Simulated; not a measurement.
All-electron atom: Cm0.375+ in [Hg] 5f7 6p(1/2: 2, 3/2: 3.625) 6d1 7s2 (fractional occupations, a model configuration). Calculated with a radial shooting solver on a logarithmic mesh with Libxc functionals: Dirac Kohn-Sham, PBE, spin-unpolarised, spherical densities, point nucleus; open shells fill j = l - 1/2 first.

X-ray form factor f0, the Fourier transform of the density (f0(0) = 95.625):

| sin(theta)/lambda (1/angstrom) | f0 (electrons) |
|---|---|
| 0.05 | 94.069 |
| 0.1 | 90.283 |
| 0.15 | 85.694 |
| 0.2 | 81.014 |
| 0.25 | 76.447 |
| 0.3 | 72.091 |
| 0.4 | 64.297 |
| 0.5 | 57.824 |
| 0.6 | 52.433 |
| 0.8 | 43.894 |
| 1 | 37.423 |
| 1.25 | 31.179 |
| 1.5 | 26.180 |
| 2 | 18.995 |

Cost: the run behind this took 0.33 s on one thread (processor not recorded).
